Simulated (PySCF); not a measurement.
# Mayer bond orders and bond lengths

Species: Al(IMe)F3, C5H8AlF3N2.
Z-matrix (Å and degrees, PBE0-D3(BJ)/def2-SVP geometry), rows numbered from 1:
```
Al
C   1  2.0385
N   2  1.3478  1  128.81
C   3  1.4521  2  124.32  1    -2.98
C   3  1.3748  2  110.72  1   176.83
C   5  1.3616  3  106.57  2     0.10
N   2  1.3480  1  125.72  3   176.52
C   7  1.4522  2  123.82  1     2.46
H   4  1.0994  3  110.18  2   108.67
H   4  1.0982  3  109.63  2  -130.81
H   4  1.0982  3  108.04  2   -11.41
H   5  1.0865  3  122.56  2   179.41
H   6  1.0865  5  130.88  3   179.50
H   8  1.0984  7  108.03  2    22.79
H   8  1.0975  7  109.45  2   142.03
H   8  1.0995  7  110.38  2   -97.28
F   1  1.6896  2  102.90  3   143.62
F   1  1.6889  2  104.13  3    23.09
F   1  1.6763  2  106.52  3   -97.47
```

Bond orders from the PBE0/pcSseg-1 (pcSseg-2 on Al) density (PySCF). Geometry: PBE0-D3(BJ)/def2-SVP, one conformer, isolated molecule.

Problem. Set the Mayer orders of the bonds between heavy atoms beside their lengths.

Solution. 
```tsv
bond	length (Å)	Mayer order
Al1–C2	2.038	0.582
Al1–F17	1.690	0.788
Al1–F18	1.689	0.783
Al1–F19	1.676	0.875
C2–N3	1.348	1.171
C2–N7	1.348	1.174
N3–C4	1.452	0.896
N3–C5	1.375	1.130
C5–C6	1.362	1.617
C6–N7	1.374	1.130
N7–C8	1.452	0.894
```

By pair of heavy elements: Al–F: lowest Al1–F18 (0.783, 1.689 Å), highest Al1–F19 (0.875, 1.676 Å). C–N: lowest N7–C8 and N3–C4 (0.894, 1.452 Å), highest C2–N7 and C2–N3 (1.174, 1.348 Å). Bonds named together lie within 0.004.

Problem. And the bonds to hydrogen?

Solution. C–H: 0.91 to 0.97 (8 bonds).

Problem. Sum the orders of all bonds at each heavy atom with more than one neighbour.

Solution. Al1 3.028, C2 2.927, N3 3.197, C4 3.726, C5 3.720, C6 3.718, N7 3.198, C8 3.724. Orders between atoms that aren't bonded are not in these sums.

Mayer orders depend on the basis set.

Timing: the PBE0/pcSseg-1 Al:pcSseg-2 NMR shielding run behind this (19 atoms in its input) needed 44 s (wall time) on 2 threads of Intel Xeon 6975P-C, with a peak memory of 2 GiB. The host was shared with other jobs.
